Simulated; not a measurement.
Isolated molecules relaxed with PBE0-D4/def2-TZVP; ΔE leaves out vibrations. CBS: MP2 limit from def2 TZ/QZ plus the TZ coupled-cluster correction, frozen cores. Elements past krypton have def2 core potentials. For Ge, Te outer-core shells are correlated without core-valence functions, which leaves a few kJ/mol of doubt a bond. Scalar relativity is left out up to krypton. Each species was taken in one conformer, which may not be the lowest.

Consider the formal exchange of groups at a C–Te bond: `ClC[TeH]` + `[NH2][GeH3]` → `[NH2][GeH2][CH2]Cl` + H₂Te.

```tsv
level	ΔE (kcal/mol)
HF/def2-TZVPP	-9.3
CCSD/def2-TZVPP	-9.7
SCS-MP2/def2-QZVPP	-7.4
CCSD/CBS(def2)	-8.4
```

What does CCSD(T)/CBS give? (An estimate is asked.)

The program gave: -8.1 kcal/mol. The listed levels differ from it by -1.2, -1.6, 0.7, -0.3 kcal/mol.

Largest T1 diagnostic among the species: 0.011.

From PBE to PBE0 (25 % exact exchange), in def2-TZVPP and without D4, ΔE moves by −0.8 kcal/mol.

CCSD(T)/CBS has its own doubt, a few kJ/mol and more with outer-core shells, so smaller differences from it don't rank the levels.

Wall times of runs on species here (3 to 10 atoms): PBE0-D4/def2-TZVPP single point (4 runs), 0.25 to 3.2 s each on 2 to 4 threads; PBE0-D4/def2-TZVP vibrational analysis (3 runs), 1.5 to 71 s each on 2 threads. The processor was Arm Neoverse V1 (where recorded). Some hosts were shared, and the program was a development build.
